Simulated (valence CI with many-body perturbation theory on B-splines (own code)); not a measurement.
# Cn⁹⁹⁺: electric-dipole lines

Level of theory: valence CI with perturbative core correlation (CI+MBPT): three valence electrons over a frozen Dirac-Fock core [Ne], radial functions for each j: 11 s, 11 p, 9 d, 7 f, 5 g, 2 h, 1 i, with the one-electron correlation potential Σ1, the two-electron term Σ2, the three-electron term Σ3, Breit, model QED; selected CI, second order for the rest (own B-spline code, finite nucleus).

The last digits are not significant, and no measured levels were compared; by estimate large intervals hold to a few tenths of a per cent, small ones and those within an open d or f shell to about a per cent. The start configuration was taken from a lighter ion of the sequence.

Lines 1 to 50 of 242 in falling wavelength, among levels below 7952.6 eV, chosen from the strongest by gf and those to the six lowest levels. Wavelengths and rates use the calculated energies. Electric multipoles are in the length gauge, E1 and E2 with the static RPA response of the core. Weak lines are less certain than strong ones. Lines between different terms over intervals too small for the method are left out, as are lines whose strength nearly cancels. The highest levels of a list are the least certain.

Levels are named by their leading jj configuration (3d3/2^4 stands for four electrons in 3d with j = 3/2), which in mixed levels can hold well under half, so a name can repeat and another be missing. Letters in brackets count levels of one name in rising energy.

| λ vac (nm) | Upper | Lower | A (s⁻¹) | S (a.u.) with core polarisation | S without |
| --- | --- | --- | --- | --- | --- |
| 4.612 | (3s 3p1/2 3p3/2) J=3/2 [a] | (3s^2 3p3/2) J=3/2 | 3.86e+09 | 7.48e-04 | 7.57e-04 |
| 4.190 | (3s 3p1/2 3d3/2) J=3/2 [a] | (3s 3p1/2 3p3/2) J=3/2 [b] | 2.88e+09 | 4.18e-04 | 4.22e-04 |
| 4.119 | (3s 3p1/2 3p3/2) J=5/2 | (3s^2 3p3/2) J=3/2 | 3.98e+10 | 8.23e-03 | 8.33e-03 |
| 4.100 | (3s 3p1/2 3d5/2) J=7/2 | (3s^2 3d5/2) J=5/2 | 5.38e+10 | 1.46e-02 | 1.48e-02 |
| 3.993 | (3p1/2 3p3/2 3d3/2) J=7/2 | (3s 3p3/2 3d3/2) J=5/2 [b] | 3.37e+10 | 8.48e-03 | 8.58e-03 |
| 3.886 | (3p1/2 3p3/2 3d3/2) J=7/2 | (3s 3p3/2 3d3/2) J=7/2 | 4.05e+10 | 9.39e-03 | 9.50e-03 |
| 3.878 | (3p1/2 3p3/2 3d5/2) J=5/2 [a] | (3s 3p3/2 3d5/2) J=3/2 [a] | 4.97e+10 | 8.59e-03 | 8.69e-03 |
| 3.872 | (3s 3p1/2 3d3/2) J=3/2 [a] | (3s 3p1/2 3p3/2) J=5/2 | 4.12e+09 | 4.72e-04 | 4.78e-04 |
| 3.860 | (3s 3p1/2 3d5/2) J=5/2 [b] | (3s^2 3d5/2) J=5/2 | 4.59e+10 | 7.81e-03 | 7.90e-03 |
| 3.811 | (3s 3p1/2 3p3/2) J=3/2 [b] | (3s^2 3p3/2) J=3/2 | 6.51e+10 | 7.11e-03 | 7.19e-03 |
| 3.785 | (3s 3p1/2^2) J=1/2 | (3s^2 3p1/2) J=1/2 | 1.03e+11 | 5.53e-03 | 5.59e-03 |
| 3.739 | (3s 3p1/2 3d3/2) J=5/2 | (3s 3p1/2 3p3/2) J=3/2 [b] | 2.89e+10 | 4.47e-03 | 4.52e-03 |
| 3.706 | (3s 3p3/2 3d3/2) J=5/2 [a] | (3s 3p3/2^2) J=5/2 | 5.56e+10 | 8.38e-03 | 8.47e-03 |
| 3.704 | (3p1/2^2 3p3/2) J=3/2 | (3s 3p1/2 3p3/2) J=3/2 [b] | 9.27e+10 | 9.30e-03 | 9.40e-03 |
| 3.663 | (3p1/2^2 3d5/2) J=5/2 | (3s 3p1/2 3d5/2) J=3/2 | 7.37e+10 | 1.07e-02 | 1.08e-02 |
| 3.662 | (3p1/2 3p3/2 3d3/2) J=5/2 [a] | (3s 3p3/2 3d3/2) J=5/2 [a] | 7.27e+10 | 1.06e-02 | 1.07e-02 |
| 3.651 | (3p1/2 3p3/2 3d5/2) J=3/2 [a] | (3s 3p3/2 3d5/2) J=5/2 [a] | 9.62e+10 | 9.24e-03 | 9.35e-03 |
| 3.620 | (3p1/2^2 3d5/2) J=5/2 | (3s 3p1/2 3d5/2) J=5/2 [b] | 7.93e+10 | 1.11e-02 | 1.13e-02 |
| 3.619 | (3p1/2 3p3/2 3d5/2) J=7/2 [b] | (3s 3p3/2 3d5/2) J=7/2 [a] | 4.58e+10 | 8.57e-03 | 8.66e-03 |
| 3.518 | (3s 3p1/2 3d3/2) J=3/2 [a] | (3s 3p1/2 3p3/2) J=3/2 [a] | 2.37e+10 | 2.04e-03 | 2.06e-03 |
| 3.514 | (3s 3p1/2 3p3/2) J=1/2 | (3s^2 3p3/2) J=3/2 | 7.41e+10 | 3.17e-03 | 3.21e-03 |
| 3.508 | (3p1/2 3p3/2^2) J=3/2 | (3s 3p3/2^2) J=5/2 | 1.21e+11 | 1.03e-02 | 1.04e-02 |
| 3.494 | (3p1/2 3p3/2 3d5/2) J=5/2 [b] | (3s 3p3/2 3d5/2) J=7/2 [a] | 7.96e+10 | 1.01e-02 | 1.02e-02 |
| 3.485 | (3p1/2^2 3d3/2) J=3/2 | (3p1/2^2 3p3/2) J=3/2 | 1.10e+11 | 9.16e-03 | 9.26e-03 |
| 3.484 | (3s 3p1/2 3d3/2) J=5/2 | (3s 3p1/2 3p3/2) J=5/2 | 2.20e+10 | 2.76e-03 | 2.78e-03 |
| 3.460 | (3p1/2 3p3/2 3d3/2) J=5/2 [b] | (3s 3p3/2 3d3/2) J=7/2 | 1.18e+11 | 1.45e-02 | 1.47e-02 |
| 3.460 | (3p1/2 3p3/2 3d5/2) J=7/2 [a] | (3s 3p3/2 3d5/2) J=9/2 | 1.12e+11 | 1.84e-02 | 1.86e-02 |
| 3.454 | (3p1/2^2 3d3/2) J=3/2 | (3s 3p1/2 3d3/2) J=5/2 | 1.65e+11 | 1.34e-02 | 1.36e-02 |
| 3.453 | (3p1/2^2 3p3/2) J=3/2 | (3s 3p1/2 3p3/2) J=5/2 | 1.38e+11 | 1.12e-02 | 1.13e-02 |
| 3.432 | (3p1/2^2 3d5/2) J=5/2 | (3s 3p1/2 3d5/2) J=7/2 | 1.52e+11 | 1.81e-02 | 1.84e-02 |
| 3.412 | (3p1/2 3p3/2 3d5/2) J=9/2 | (3s 3p3/2 3d5/2) J=9/2 | 7.88e+10 | 1.54e-02 | 1.56e-02 |
| 3.314 | (3p1/2 3d3/2^2) J=3/2 | (3p1/2 3p3/2 3d3/2) J=5/2 [b] | 9.22e+10 | 6.63e-03 | 6.70e-03 |
| 3.221 | (3s 3p1/2 3d3/2) J=1/2 | (3s 3p1/2 3p3/2) J=3/2 [b] | 5.58e+09 | 1.84e-04 | 1.87e-04 |
| 3.195 | (3s 3p1/2 3d3/2) J=5/2 | (3s 3p1/2 3p3/2) J=3/2 [a] | 6.28e+07 | 6.06e-06 | 6.21e-06 |
| 3.169 | (3p1/2^2 3p3/2) J=3/2 | (3s 3p1/2 3p3/2) J=3/2 [a] | 2.09e+10 | 1.31e-03 | 1.33e-03 |
| 3.018 | (3s 3p1/2 3d3/2) J=3/2 [b] | (3s 3p1/2 3p3/2) J=3/2 [b] | 1.89e+09 | 1.02e-04 | 1.03e-04 |
| 3.018 | (3s^2 3d3/2) J=3/2 | (3s^2 3p3/2) J=3/2 | 8.12e+07 | 4.41e-06 | 4.68e-06 |
| 2.850 | (3s 3p1/2 3d3/2) J=3/2 [b] | (3s 3p1/2 3p3/2) J=5/2 | 3.39e+10 | 1.55e-03 | 1.57e-03 |
| 2.809 | (3s 3p1/2 3d3/2) J=1/2 | (3s 3p1/2 3p3/2) J=3/2 [a] | 1.36e+10 | 2.98e-04 | 3.01e-04 |
| 2.653 | (3s 3p1/2 3d3/2) J=3/2 [b] | (3s 3p1/2 3p3/2) J=3/2 [a] | 2.37e+08 | 8.73e-06 | 8.58e-06 |
| 1.472 | (3s 3p1/2 3d5/2) J=5/2 [b] | (3s^2 3d3/2) J=3/2 | 5.41e+11 | 5.12e-03 | 5.15e-03 |
| 1.443 | (3p1/2^2 3d5/2) J=5/2 | (3s 3p1/2 3d3/2) J=3/2 [b] | 5.20e+11 | 4.63e-03 | 4.66e-03 |
| 1.436 | (3p1/2 3p3/2 3d5/2) J=9/2 | (3s 3p3/2 3d3/2) J=7/2 | 3.72e+11 | 5.45e-03 | 5.49e-03 |
| 1.429 | (3s 3p3/2 3d5/2) J=3/2 [a] | (3s 3p3/2^2) J=3/2 | 1.13e+12 | 6.50e-03 | 6.54e-03 |
| 1.386 | (3s 3d3/2 3d5/2) J=3/2 [b] | (3s 3p3/2 3d3/2) J=1/2 [b] | 1.16e+12 | 6.12e-03 | 6.17e-03 |
| 1.384 | (3s 3d3/2 3d5/2) J=7/2 [b] | (3s 3p3/2 3d3/2) J=5/2 [c] | 2.67e+12 | 2.80e-02 | 2.82e-02 |
| 1.384 | (3s 3d3/2 3d5/2) J=5/2 [b] | (3s 3p3/2 3d3/2) J=5/2 [c] | 1.01e+12 | 7.95e-03 | 8.01e-03 |
| 1.383 | (3p1/2 3d3/2 3d5/2) J=7/2 | (3p1/2 3p3/2 3d3/2) J=7/2 | 5.97e+11 | 6.23e-03 | 6.27e-03 |
| 1.371 | (3s 3p1/2 3d5/2) J=3/2 | (3s 3p1/2 3p3/2) J=1/2 | 2.29e+12 | 1.17e-02 | 1.18e-02 |
| 1.369 | (3s 3p1/2 3d5/2) J=5/2 [a] | (3s 3p1/2 3p3/2) J=5/2 | 8.79e+10 | 6.68e-04 | 6.73e-04 |

The calculation behind this took 1.9 min of wall time on one thread of Arm Neoverse V1. The host was shared with other jobs, which can slow a run.
